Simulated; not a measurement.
Rn32+, 54 electrons, occupied as [Kr] 4d10 4f8 (the NIST ground configuration). Method: Dirac Kohn-Sham, exchange-only PBE, spin-unpolarised, spherical densities, finite nucleus; open shells fill j = l - 1/2 first; Fermi nuclear charge, rms radius 5.6915 fm; computed with a radial shooting solver on a logarithmic mesh with Libxc functionals.

Spin-orbit splittings of the eigenvalues, e(l+1/2) - e(l-1/2), with zeta = 2 splitting/(2l+1) and mean radii in bohr:

| shell | occ. | splitting (eV) | zeta (eV) | <r> j=l-1/2 | <r> j=l+1/2 |
|---|---|---|---|---|---|
| 2p | 6 | 2752 | 1835 | 0.05102 | 0.06044 |
| 3p | 6 | 625.9 | 417.3 | 0.1528 | 0.1697 |
| 3d | 10 | ? | ? | 0.1469 | 0.1520 |
| 4p | 6 | 171.3 | 114.2 | 0.3443 | 0.3747 |
| 4d | 10 | 33.63 | 13.45 | 0.3688 | 0.3775 |
| 4f | 8 | 9.095 | 2.598 | 0.3570 | 0.3609 |

Estimate the 3d splitting.

Answer. 131.2 eV (zeta = 52.50 eV).

The run behind this took 0.1 s (wall time) on one thread (processor not recorded).
